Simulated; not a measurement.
A set of 12 reactions (group exchange), with CCSD(T)/CBS values in kJ/mol:

```csv
reaction,ΔE
`C=C(CC)C(C)C` + `C=C[Te][SiH3]` → `C=C[Te][SiH2]C` + `C=C(CC)CC`,-45.1
`ClC[CH2][GeH3]` + `C#C` → `C#CC[CH2][GeH3]` + HCl,-37.6
`O[SiH2][NH][GeH3]` + SiH₄ → `[SiH3][SiH2][NH][GeH3]` + H₂O,111.5
`C#C[Si](F)(F)[GaH2]` + CH₄ → `C#C[Si](C)(F)F` + `[GaH3]`,-5.4
`C=C/C=[N]\[InH2]` + CH₄ → `C/C=[N]\[InH2]` + `C=C`,29.3
`[F][Sn]([F])([SiH3])[SiH3]` + `CCSCS` → `[SiH3]CSCS` + `[CH3][Sn]([F])([F])[SiH3]`,-3.7
`S[SiH2][CH2][GeH3]` + `C=CCC(F)Cl` → `Cl[SiH2][CH2][GeH3]` + `C=CCC(F)S`,-47.0
`[NH2][Zr]([NH2])([NH2])[Cl]` + CH₄ → `[CH3][Zr]([NH2])([NH2])[NH2]` + HCl,231.8
`[CH3][Bi]([CH3])[Cl]` + CH₄ → `[CH3][Bi]([CH3])[CH3]` + HCl,125.0
`[F][Al]([O][SiH3])[O][SiH3]` + `CC[SiH3]` → `CC([SiH3])[SiH3]` + `[OH][Al]([F])[O][SiH3]`,108.1
`NC[SiH2][SiH3]` + `CC=O` → `CC(=O)[SiH3]` + `NC[SiH3]`,23.5
`FC[S][InH2]` + `[SiH3]OCS` → `[SiH3]O[CH](S)[InH2]` + `FCS`,110.2
```

Calculated with an electronic-structure code (gas phase, PBE0-D4/def2-TZVP geometries, no zero-point term in ΔE). CBS: MP2 limit from def2 TZ/QZ plus the TZ coupled-cluster correction, frozen cores. This one scheme is used for every species. Double bonds are as drawn, so ΔE can hold a change between cis and trans. DFT in def2-TZVPP. B3LYP here is the variant with VWN-RPA as its local correlation; programs differ in this. def2 core potentials past Kr. For Bi, Ga, Ge, In, Sn, Te, Zr outer-core shells are correlated without core-valence functions, which leaves a few kJ/mol of doubt a bond. Scalar relativity is left out up to krypton. One conformer a species, not always the lowest.

Task: Give the mean, mean absolute and largest difference (level minus CCSD(T)/CBS, kJ/mol) for: B3LYP-D4, ωB97X-V, ωB97M-V, B2PLYP, PBE, r2SCAN, PBE0, HF/def2-TZVPP, MP2/def2-TZVPP, SCS-MP2/def2-TZVPP, CCSD(T)/def2-TZVPP, SCS-MP2/def2-QZVPP, HF/CBS(def2), CCSD/CBS(def2). (Estimate.)

Result: Computed: 
```csv
level,mean,mean absolute,largest
B3LYP-D4,3.1,3.8,9.2
ωB97X-V,1.7,2.7,5.6
ωB97M-V,0.2,2.6,7.8
B2PLYP,3.2,4.3,9.7
PBE,0.8,6.8,-15.6
r2SCAN,2.6,3.9,9.3
PBE0,1.6,5.6,12.5
HF/def2-TZVPP,9.4,13.7,35.8
MP2/def2-TZVPP,-0.5,3.8,9.3
SCS-MP2/def2-TZVPP,1.2,4.2,13.3
CCSD(T)/def2-TZVPP,-0.5,2.2,-8.8
SCS-MP2/def2-QZVPP,1.4,3.8,12.0
HF/CBS(def2),9.4,14.3,38.1
CCSD/CBS(def2),0.8,2.1,5.4
```

The largest T1 diagnostic in the set is 0.017, for `C/C=[N]\[InH2]` (customary mark 0.02).

CCSD(T)/CBS is a level of theory with its own doubt, and the functionals carry their triple-zeta basis error, so these figures describe this set and don't rank the functionals.

Wall-clock times of runs on species here (2 to 21 atoms): PBE0-D4/def2-TZVPP single point (43 runs), 0.2 to 25 s each on 2 to 4 threads, plus one NVIDIA H100 GPU for 6 of the runs; wB97X-V/def2-TZVPP single point (43 runs), 0.5 to 23 s each on 2 to 4 threads, plus one NVIDIA H100 GPU for 6 of the runs; MP2/def2-QZVPP single point (35 runs), 3.4 to 52 s each on 2 to 4 threads, plus one NVIDIA H100 GPU for 7 of the runs; PBE0-D4/def2-TZVP vibrational analysis (35 runs), 0.8 s to 5 min each on 2 to 4 threads, plus one NVIDIA H100 GPU for one of the runs. They ran on various AMD EPYC, Arm Neoverse and Intel Xeon processors (where recorded). Some hosts and some GPUs were shared with other jobs. The program was a development build.
